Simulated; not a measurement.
Input (wB97X/def2-TZVPD):

Input:
```yaml
crystal:
  periodic: [false, false, false]
  atoms:
    - {symbol: B, position_ang: [0.01827732, -0.01967071, 0.02476731]}
    - {symbol: F, position_ang: [1.23929023, -0.49341957, -0.23190531]}
    - {symbol: F, position_ang: [-0.51025756, -0.29119197, 1.21980641]}
    - {symbol: N, position_ang: [-0.67924097, 0.73102389, -0.92042913]}
    - {symbol: H, position_ang: [-1.59871957, 1.09644554, -0.74685486]}
    - {symbol: H, position_ang: [-0.29927426, 0.94624460, -1.82508776]}
basis:
  gaussian:
    orbitals: def2-TZVPD
hamiltonian:
  xc: {name: wB97X}
```

End of the output:

```
integrals: 0.09 GiB planned
840 factors; their error is unknown
integrals: 0.12 GiB planned
276 factors; integrals over basis functions are off by at most 1.9e-5 eV
mean field: 0.84 GiB planned
mean field evaluation 1: about -7633.9029 eV, gradient 5.6e1 eV
mean field evaluation 2: about -7635.0876 eV, gradient 5.2e1 eV
mean field evaluation 4: about -7638.9288 eV, gradient 1.5e0 eV
mean field evaluation 8: about -7638.9445 eV, gradient 2.6e-2 eV
mean field -7638.94449990 eV, -280.7260325088 hartree, gradient 3.0e-5 eV, S^2 0.000000; 0 other end points of the search recorded, 0 dependent functions left out
reference -7638.94445730 eV, -280.7260309431 hartree; 16, 16 occupied and 156, 156 virtual orbitals, 840 factors
Total energy: -7638.94445730 eV, -280.7260309431 hartree
```
